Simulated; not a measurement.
Values are calculated unless marked as measured or tabulated.
Species: Fm LXIX. Configuration: [Ar] 3d10 4s2 4p2.

Level of theory: scalar-relativistic Kohn-Sham, r2SCAN, spin-polarised, spherical densities, finite nucleus; open shells are filled with parallel spins first (spin-orbit coupling, left out, can overturn this in heavy ions); meta-GGA in the generalised Kohn-Sham scheme; Fermi nuclear charge, rms radius 5.89 fm (estimated from 0.836 A^(1/3) + 0.57 fm) (a radial shooting solver on a logarithmic mesh with Libxc functionals).

Energy parts (Ry):
| part | energy |
|---|---|
| total | -60985.9722 |
| kinetic | 76226.9873 |
| electron-nucleus | -145621.2975 |
| Hartree | 9151.5077 |
| exchange-correlation | -743.1697 |

Orbitals (lengths in bohr, moments of r in powers of bohr; <r^-3> diverges for s and p1/2):
orbital,occ.,eigenvalue (Ry),<r^4>,<r>,<r^-3>
1s up,1,-10818.88,1.239e-07,0.01200,-
1s down,1,-10818.48,1.239e-07,0.01200,-
2s up,1,-2354.699,0.00001609,0.05022,-
2s down,1,-2354.592,0.00001609,0.05022,-
2p up,3,-1956.592,0.00001604,0.04799,68690
2p down,3,-1956.348,0.00001604,0.04799,68670
3s up,1,-836.2251,0.0005273,0.1280,-
3s down,1,-836.0031,0.0005269,0.1280,-
3p up,3,-725.8522,0.0006534,0.1332,18050
3p down,3,-725.5905,0.0006520,0.1332,18040
3d up,5,-645.7516,0.0004912,0.1211,1852
3d down,5,-645.4694,0.0004899,0.1211,1852
4s up,1,-410.9654,0.007225,0.2533,-
4s down,1,-409.1972,0.007211,0.2531,-
4p up,2,-369.6114,0.009129,0.2670,6509
4p down,0,-367.7961,0.009106,0.2668,6532
4d up,0,-337.4086,0.009086,0.2632,672.3
4d down,0,-335.7338,0.009009,0.2626,677.6
5s up,0,-241.5954,0.05360,0.4221,-
5s down,0,-238.7804,0.05170,0.4172,-

The highest occupied level is 4p up at -5028.8 eV. The spin density at the nucleus is -311.3 e/bohr^3 (1s -290.9, 2s 157.2, 3s 223.8, 4s -401.4). Summed over all electrons, <r^2> = 0.6605 bohr^2, which gives a Langevin (diamagnetic) susceptibility term of -0.523 x 10^-6 cm^3/mol. Spin moment in Bohr magnetons: 2. For comparison, the ionisation energy in NIST's Atomic Spectra Database is 5420 eV (theoretical). In exact Kohn-Sham theory the highest level is minus the ionisation energy, but local and semilocal functionals leave it too shallow, through self-interaction and a potential that decays too fast; potentials with the right tail come closer.

Cost: the calculation behind this took 0.17 s of wall time on one thread (processor not recorded).
